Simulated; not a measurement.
Harmonic frequencies (cm⁻¹) at PBE0-D4/def2-TZVP from the program: 127, 180, 219, 358, 361, 564, 657, 907, 3956.

Each molecule was computed in one conformer, which needn't be the lowest.

Problem. Which molecule is it?
A. `[CH3][AlH2]`
B. `[F][Al]([SH])[Cl]`
C. `[OH][Al]([Cl])[Br]`
D. `[SH][Al]([Cl])[Br]`

Solution. C.

Wall times of runs on species here: PBE0-D4/def2-TZVP vibrational analysis (4 runs), 36 s to 3.2 min each. They ran on 2 threads (processor not recorded). Development build of the program.
